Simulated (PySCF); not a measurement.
# Bond length, frequency and bond energy of LiAt by level of theory

State: ¹Σ⁺ (singlet), closed shell. Set-up: Li aug-cc-pVDZ, At aug-cc-pVDZ-PP with ECP60; scalar-relativistic core potentials (PySCF 2.14). De refers to Li + At in their high-spin ground configurations, without counterpoise correction. A positive dipole means Li(−)At(+).

```tsv
Level	Re (Å)	ωe (cm⁻¹)	De (eV)	μ (D)	CPU s a point (SCF and correlation, without the integrals)
RHF	2.522	457	2.54	-7.72	0.084
RHF-MP2	2.512	447	3.40	n/a	0.14
RHF-SCS-MP2	2.509	444	3.33	n/a	n/a
RHF-CCSD	2.511	444	3.33	n/a	n/a
RHF-CCSD(T)	2.513	443	3.38	n/a	2.9
PBE	2.508	451	3.41	-6.94	0.58
BP86	2.518	446	3.46	-7.12	0.42
r²SCAN	2.510	455	3.49	-7.27	0.87
PBE0	2.498	460	3.40	-7.14	1.1
B97-3	2.502	457	3.41	-7.29	0.5
M06	2.536	436	3.40	-7.26	1
HSE06	2.504	458	3.42	-7.15	0.9
```

Q: Which functional lies closest to RHF-CCSD(T) in De, which farthest, and by how much do they differ from it?

A: Closest is PBE0 (-1.5 pm in Re, +3.8 % in ωe, +0.02 eV in De against RHF-CCSD(T) in the same basis), farthest r²SCAN (-0.3 pm in Re, +2.7 % in ωe, +0.11 eV in De). CCSD(T) converges more slowly with the basis than the functionals do and binds too weakly in this one, so the order can change at the basis-set limit.

Q: What does a quarter of exact exchange do here, going from PBE to PBE0?

A: PBE0 less PBE: -1.0 pm in Re, +2.0 % in ωe, -0.01 eV in De. Exact exchange removes part of the self-interaction that spreads semilocal densities, and in most molecules shortens and stiffens the bond and lowers De.

Q: What does the step from GGA to meta-GGA do here, going from PBE to r²SCAN?

A: r²SCAN less PBE: +0.2 pm in Re, +0.9 % in ωe, +0.08 eV in De. 

Correlated steps freeze 4 core orbitals. Correlated levels converge slowly with the basis: in double zeta they bind strong bonds too weakly, by up to about 1 eV, and carry superposition errors of some tenths. Spin–orbit coupling is left out, which matters for elements this heavy, above all for dissociation energies. Where the molecule has an RHF reference, its open-shell atoms are computed with UHF.

The whole job (state search and all levels along the bond) took about 1.8 min on 1 thread of Arm Neoverse V1 (shared host), peak memory 0.66 GiB.
